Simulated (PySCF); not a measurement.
Vibration and rotation of TlAt

RHF-CCSD(T) constants of TlAt, ¹Σ⁺ (singlet), closed shell (basis Tl cc-pVDZ-PP with ECP60, At cc-pVDZ-PP with ECP60; scalar-relativistic core potentials; PySCF 2.14; masses 204.9744 and 209.9871 u):

```
ωe              : 125.8 cm⁻¹
ωexe            : 0.18 cm⁻¹
Be              : 0.018498 cm⁻¹
αe              : 3.83e-05 cm⁻¹
D (centrifugal) : 1.6e-09 cm⁻¹
De to Tl + At   : 3.04 eV
```

**Question.** Estimate the standard entropy (1 bar) and heat capacity of the ideal gas at 1500 K, rigid rotor with B0 and harmonic oscillator at the fundamental.

**Answer.** Translation (Sackur–Tetrode, M = 414.96 u): 217.6 J/(mol K). Rotation: q = kT/(σB0) = 56400 with σ = 1, 99.3. Vibration: x = hcν0/kT = 0.120, 25.93. S° = 342.8 J/(mol K); Cp = 7R/2 + 8.30 = 37.4 J/(mol K).

Correlated steps freeze 8 core orbitals. Correlated levels converge slowly with the basis: in double zeta they bind strong bonds too weakly, by up to about 1 eV, and carry superposition errors of some tenths. These are scalar-relativistic numbers at best; spin–orbit coupling would shift them, the dissociation energy most. Where the molecule has an RHF reference, its open-shell atoms are computed with UHF.
